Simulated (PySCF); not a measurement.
**Spinor energies of Rn(44+) (radon, charge +44)**

Start: [Kr] 4d6; 4d3/2 filled at m_j = -3/2, -1/2, +1/2, +3/2; 4d5/2 filled at m_j = +3/2, +5/2. Calculated with PySCF 2.14 in an uncontracted even-tempered set (16 s from 5.8 bohr⁻², ratio 2.8; 14 p from 7.5 bohr⁻², ratio 2.8; 9 d from 7.5 bohr⁻², ratio 2.8; 3 f from 31 bohr⁻², ratio 3): generalised Hartree-Fock with the X2C-1e Hamiltonian and a Gaussian nucleus; one run each with spin-orbit coupling (SO) switched off, then screened by Boettger's factors.

```csv
spinor shell,electrons,"ε, spin-free (eV)","ε, screened SO (eV)",weight of nominal j (screened SO),"rms radius, screened SO (bohr)"
1s1/2,2,-101044.7,-100990.6,1.000,0.0169
2s1/2,2,-20255.9,-20237.4,1.000,0.0684
2p1/2,2,-17520.8,-19527.4,1.000,0.0576
2p3/2,4,-17520.8,-16767.7,1.000,0.0663
3s1/2,2,-6557.2,-6550.2,1.000,0.173
3p1/2,2,-5766.6,-6232.7,1.000,0.164
3p3/2,4,-5766.6,-5585.2,1.000,0.181
3d3/2,4,-5005.9,-5086.7,1.000,0.158
3d5/2,6,-5005.9,-4945.7,1.000,0.162
4s1/2,2,-2895.8,-2893.0,1.000,0.359
4p1/2,2,-2602.5,-2758.5,1.000,0.357
4d3/2,4,-2316.0,-2336.2,0.994,0.370
4d5/2,2,-2316.0,-2294.6,0.994,0.378
```

(1) Where does 4p3/2 lie, and what is the 4p spin-orbit splitting (screened SO)?

```
   quantity     spin-free   screened SO
E (hartree)  -22262.74465  -22317.62727
        M_J             4             4
       ⟨J²⟩        20.000        20.005
       ⟨L²⟩         6.000        13.223
       ⟨S²⟩         6.000         2.933
```

Each row is a mean over spinors that exchange with the open shell spreads, by up to 25.145 eV (4p3/2).

Breit and QED terms are absent; they matter most for the inner s and p1/2 levels.

Densities and radii are taken from the X2C orbitals without a picture-change correction, which distorts them close to the nucleus.

Without spin-orbit coupling the j labels of p, d and f shells carry no meaning; the spin-free column gives the mean over the occupied spinors of each nl shell.

Answers

(1) At -2540.0 eV, 218.57 eV above 4p1/2.

Of two timed runs behind this, the shorter needed 6.6 s of wall time and the longer 19 s, on one thread of Arm Neoverse V2. The hosts were shared with other jobs. Work shared with other runs, such as the integrals, isn't counted.
